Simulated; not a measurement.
Clusters of 6 atoms, element: PBE-D4/def2-SVP single points on relaxed structures, gas phase. Each cluster is the lowest isomer that a short search found in that spin, judged at the geometry's level, and lower ones may exist. HOMO and LUMO are taken over both spins. Singlets are spin-restricted. The structures are stationary points that may keep the symmetry of their start. Remarks come from the PBE and PBE0 runs and from stability tests at other levels; not every state was tested.

(1) Estimate the order by LUMO (eV), lowest first.
A. Ge6⁺ (doublet)
B. C6 (singlet)
C. As6⁺ (doublet)
D. As6 (singlet)
E. B6⁺ (doublet)
F. Se6⁺ (doublet)

(1) E (-11.31), F (-9.50), A (-9.20), C (-8.88), B (-5.05), D (-3.55).

In full:

| species | atoms | state | geometry | HOMO (eV) | LUMO (eV) | gap (eV) | point group (within 0.1 Å) | remarks |
| --- | --- | --- | --- | --- | --- | --- | --- | --- |
| B6⁺ | 6 | doublet | r2SCAN-D4/def2-SVP | -12.00 | -11.31 | 0.70 | – | spin-contaminated (⟨S²⟩ up to 0.94) |
| As6 | 6 | singlet | PBE-D4/def2-SVP | -5.60 | -3.55 | 2.05 | D3h | – |
| As6⁺ | 6 | doublet | PBE-D4/def2-SVP | -9.82 | -8.88 | 0.94 | Cs | – |
| Se6⁺ | 6 | doublet | PBE0-D4/def2-SVP | -9.95 | -9.50 | 0.44 | C2v | – |
| Ge6⁺ | 6 | doublet | PBE-D4/def2-SVP | -9.88 | -9.20 | 0.67 | C2v | – |
| C6 | 6 | singlet | PBE0-D4/def2-SVP | -7.49 | -5.05 | 2.44 | D3h | – |

The gap (eV) runs from 0.44 (Se6⁺) to 2.44 (C6).

Cost: 18 of the runs behind this (inputs of 6 atoms) took 0.95 s to 3.1 min of wall time each (median 11 s), on 2 to 4 threads of various Arm Neoverse and Intel Xeon processors. For example: PBE-D4/def2-SVP single point (6 runs), 0.95 to 7.5 s each; PBE0-D4/def2-SVP relaxation (2 runs), 24 s to 3.1 min each. Each time covers all that its run computed. The hosts were shared, and the program was a development build.
